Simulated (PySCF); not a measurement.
Structure with atom numbers: `[CH3:1][O:2][C@@H:3]1[CH:4]=[CH:5][O:6][CH2:7][C@@H:8]1[F:9]`. Hydrogens are named by the atom that carries them. Ha(C7) is cis to O2 on the ring; Hb(C7) is trans to O2 on the ring.

Theoretical values (PySCF 2.14): shielding tensors at PBE0/pcSseg-1 (GIAO), PBE0-D3(BJ)/def2-SVP structure. One computed conformer, non-relativistic, gas phase, averaged over atoms made equivalent by symmetry, fast rotation or ring inversion.

δ = σ(ref) − σ, references computed at the same level: TMS for 13C (σref 184.41).

Problem. Do the 13C shifts follow the atomic charges (in e)? Tabulate both.

Solution. 
| atoms | hybridisation | δ (ppm) | σ para (ppm) | Hirshfeld | IAO | Mulliken | ESP-fitted |
| --- | --- | --- | --- | --- | --- | --- | --- |
| C5 | sp2 | 154.4 | -219 | +0.03 | +0.06 | +0.20 | +0.30 |
| C4 | sp2 | 102.3 | -174 | -0.10 | -0.27 | -0.22 | -0.87 |
| C8 | sp3 | 91.7 | -151 | +0.05 | +0.15 | +0.19 | -0.12 |
| C3 | sp3 | 71.0 | -132 | +0.03 | +0.07 | +0.02 | +0.71 |
| C7 | sp3 | 62.9 | -127 | -0.00 | -0.08 | +0.09 | +0.31 |
| C1 | sp3 | 60.7 | -119 | -0.05 | -0.20 | -0.04 | -0.23 |

Correlation coefficients of δ with charge over these carbons: Hirshfeld +0.19, IAO +0.26, Mulliken +0.32, ESP-fitted -0.07; with the paramagnetic shielding -0.99. Among the 4 sp3 carbons alone: Hirshfeld +0.85, IAO +0.89, Mulliken +0.84, ESP-fitted -0.16. With so few points, grouped by hybridisation, these coefficients are fragile. Charge is one influence among several: hybridisation and low-lying excitations act through the paramagnetic term.

Shifts are as computed. Against solution values, carbons near 30 ppm lie about +2 ppm off and those near 130 ppm about +5 ppm. Of 1211 compounds with measured shifts, 218 miss one by over three times the rms of a fit or turn the order of signals round; such compounds aren't used in these exercises.

The PBE0/pcSseg-1 NMR shielding run behind this (18 atoms in its input) took 1.7 min of wall time on one thread of Intel Xeon at 2.5 GHz, with a peak memory of 1 GiB. The host was shared, so the time is rough.
